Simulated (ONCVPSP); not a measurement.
Configuration tests for No (ONCV)

ONCVPSP 4.0.1 input, shortened (lines: element, Z, core and valence counts, functional; n l f; lmax; l rc ep ncon nbas qcut; lloc lpopt rc5 dvloc0; l nproj debl; icmod fcfact rcfact), PBE, scalar-relativistic:

```
  No 102.00   14    2        4      upf
    1    0    2.00
    2    0    2.00
    2    1    6.00
    3    0    2.00
    3    1    6.00
    3    2   10.00
    4    0    2.00
    4    1    6.00
    4    2   10.00
    4    3   14.00
    5    0    2.00
    5    1    6.00
    5    2   10.00
    5    3   14.00
    6    0    2.00
    6    1    6.00
    2
    0    1.65    0.00    3    8    5.50
    1    1.60    0.00    4    7    5.70
    2    1.75    0.18    5    8    6.50
    4    5    1.15   -1.00
    0    2    3.80
    1    2    2.00
    2    2    2.20
    3    1.75    1.05
```

In the d channel the program set the typed energies aside and used 0.050, 2.250 Ha.

Energies are relative to the spin-unpolarised reference configuration 6s2 6p6; without spin polarisation the order of configurations can differ from experiment.

```
valence configuration  charge  ΔE all-electron (eV)  error AE − PS (meV)
          6s2 6p6 7s2       0               -19.823                 +378
          6s2 6p6 7s1      +1               -12.940                 +141
        6s2 6p6 7s1.5    +0.5               -17.091                 +253
```

(1) What are ΔE and the potential's error for 6s2 6p6 6d1?

Levels in the configuration 6s2 6p6 7s1:

```tsv
level	all-electron (eV)	pseudo (eV)
6s	-71.073	-70.782
6p	-32.646	-32.481
7s	-9.793	-9.985
```

Note: ghosts flagged at negative energy: s at -101.6 eV; GHOST(+) flagged for p at 65.4 eV, d at 130.6 eV. A true bound ghost makes a file unfit for plane-wave use.

Answers

(1) ΔE = -9.097 eV all-electron; the error (AE − PS) is +82 meV.

Timing: the ONCVPSP run behind this needed 6.4 s (wall time) on one thread (processor not recorded).
